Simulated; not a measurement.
The plutonium ion Pu45.4+, configuration [Ar] 3d10 4s2 4p(up 3, down 2.6) 4d10 4f3 (fractional occupations, a model configuration).

Calculated with a radial shooting solver on a logarithmic mesh with Libxc functionals: scalar-relativistic Kohn-Sham, r2SCAN, spin-polarised, spherical densities, finite nucleus; open shells are filled with parallel spins first (spin-orbit coupling, left out, can overturn this in heavy ions); meta-GGA in the generalised Kohn-Sham scheme; Fermi nuclear charge, rms radius 5.8948 fm.

Energy parts (hartree):
part                       energy
total                 -28231.2291
kinetic                33689.5659
electron-nucleus      -68023.1010
Hartree                 6509.4969
exchange-correlation    -407.1910

Orbitals (lengths in bohr, moments of r in powers of bohr; <r^-3> diverges for s and p1/2; r(max) is where P^2 peaks):
| orbital | occ. | eigenvalue (hartree) | <r^-3> | r(max) | <r^4> | <1/r> |
|---|---|---|---|---|---|---|
| 1s up | 1 | -4569.532 | - | 0.007815 | 1.748e-07 | 127.4 |
| 1s down | 1 | -4569.502 | - | 0.007815 | 1.748e-07 | 127.4 |
| 2s up | 1 | -923.2314 | - | 0.04671 | 0.00002366 | 30.08 |
| 2s down | 1 | -923.2200 | - | 0.04671 | 0.00002365 | 30.08 |
| 2p up | 3 | -774.5968 | 52110 | 0.04015 | 0.00002200 | 24.83 |
| 2p down | 3 | -774.5730 | 52110 | 0.04015 | 0.00002199 | 24.83 |
| 3s up | 1 | -289.7460 | - | 0.1321 | 0.0008109 | 11.14 |
| 3s down | 1 | -289.4656 | - | 0.1320 | 0.0008088 | 11.15 |
| 3p up | 3 | -248.3913 | 12960 | 0.1352 | 0.0009719 | 9.676 |
| 3p down | 3 | -248.0909 | 12980 | 0.1351 | 0.0009690 | 9.684 |
| 3d up | 5 | -213.9304 | 1407 | 0.1107 | 0.0007440 | 8.937 |
| 3d down | 5 | -213.6940 | 1410 | 0.1106 | 0.0007407 | 8.945 |
| 4s up | 1 | -122.9921 | - | 0.2864 | 0.01331 | 5.140 |
| 4s down | 1 | -122.5786 | - | 0.2865 | 0.01338 | 5.129 |
| 4p up | 3 | -108.4438 | 4004 | 0.3034 | 0.01713 | 4.583 |
| 4p down | 2.6 | -108.0628 | 3983 | 0.3036 | 0.01723 | 4.572 |
| 4d up | 5 | -94.82629 | 422.1 | 0.3008 | 0.01855 | 4.229 |
| 4d down | 5 | -94.43889 | 419.7 | 0.3011 | 0.01868 | 4.219 |
| 4f up | 3 | -81.97262 | 103.7 | 0.2504 | 0.01460 | 3.959 |
| 4f down | 0 | -81.51389 | 103.5 | 0.2506 | 0.01475 | 3.954 |

The highest occupied level is 4f up at -2230.6 eV. The spin density at the nucleus is -41.5 e/bohr^3 (1s -29.3, 2s 2.0, 3s -188.3, 4s 174.2). The electron density at the nucleus is 8.013e+06 e/bohr^3 (large components only). Spin moment in Bohr magnetons: 3.4. The density falls to 0.001 e/bohr^3 at r = 0.91 bohr. Summed over all electrons, <r^2> = 2.659 bohr^2, which gives a Langevin (diamagnetic) susceptibility term of -2.11 x 10^-6 cm^3/mol.

Cost: the run behind this took 0.22 s on one thread (processor not recorded).
